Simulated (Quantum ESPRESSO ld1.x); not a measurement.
Species: Pa+. Configuration: [Rn] 5f2 7s2. Method: non-relativistic Kohn-Sham, LDA (Slater exchange, VWN5 correlation), spin-polarised, spherical densities, point nucleus; open shells are filled with parallel spins first; relativity is left out, which matters for an element this heavy; computed with ld1.x of Quantum ESPRESSO 7.5.

Radial electron density D(r) = 4 pi r^2 rho(r):

```
   r/bohr * D(r) (the largest magnitude, 166, reaches the edge; | marks zero)
 0.002328 |       *
 0.003206 |            *
 0.004415 |                   *
 0.006079 |                           *
 0.008372 |                                  *
  0.01153 |                                      *
  0.01588 |                                     *
  0.02187 |                                   *
  0.03011 |                                        *
  0.04147 |                                                    *
  0.05711 |                                                      *
  0.07864 |                                               *
   0.1074 |                                                  *
    0.148 |                                                  *
   0.2037 |                                   *
   0.2806 |                                      *
   0.3864 |                               *
   0.5321 |             *
   0.7328 |           *
    1.009 |      *
     1.39 |  *
    1.914 | *
    2.636 |*
     3.63 *
    4.999 *
    6.884 *
     9.48 *
```

D(r) has 4 maxima, at r = 0.0125, 0.0511, 0.128, 0.309 bohr, and minima at 0.0212, 0.0852, 0.226 bohr, inside which lie 1.91, 11.44, 30.92 electrons.

Run time: the calculation behind this took 1.7 s of wall time on one thread (processor not recorded).
